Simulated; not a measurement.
Isolated molecules relaxed with PBE0-D4/def2-TZVP; ΔE leaves out vibrations. CCSD(T)/CBS adds triple-zeta CCSD(T) − MP2 to the extrapolated MP2 energy (def2 sets, frozen cores). Functionals use def2-TZVPP. For Ge outer-core shells are correlated without core-valence functions, which leaves a few kJ/mol of doubt a bond. Scalar relativity is left out up to krypton.

Reaction (formal exchange of groups at a C–Ge bond): `C#[C][GeH2][SiH3]` + `C=C[SiH3]` → `C#CC(=C)[SiH3]` + `[SiH3][GeH3]`

CCSD(T)/CBS gives +0.22 eV.

(1) Another level gave +0.19 eV. Which?
A. PBE-D4/def2-TZVPP
B. PBE0-D4/def2-TZVPP
C. ωB97X-V/def2-TZVPP
D. SCS-MP2/def2-TZVPP

Largest T1 diagnostic among the species: 0.013.

Answers

(1) C. ωB97X-V 0.19, PBE-D4 0.03, SCS-MP2/def2-TZVPP 0.26, PBE0-D4 0.08 eV.

From PBE to PBE0 (25 % exact exchange), in def2-TZVPP and without D4, ΔE moves by +0.05 eV. In def2-TZVPP, CCSD(T) changes the Hartree–Fock value by −0.04 eV (the triples alone add −0.02 eV) and MP2 changes it by −0.06 eV.

CCSD(T)/CBS has its own doubt, a few kJ/mol and more with outer-core shells, so smaller differences from it don't rank the levels.

Wall-clock times of runs on species here (8 to 11 atoms): PBE-D4/def2-TZVPP single point (4 runs), 0.8 to 2.3 s each on 2 to 4 threads; PBE0-D4/def2-TZVP vibrational analysis (2 runs), 26 to 65 s each on 2 threads. They ran on Arm Neoverse V1 or Intel Xeon 6975P-C (where recorded). Some hosts were shared with other jobs. The program was a development build.
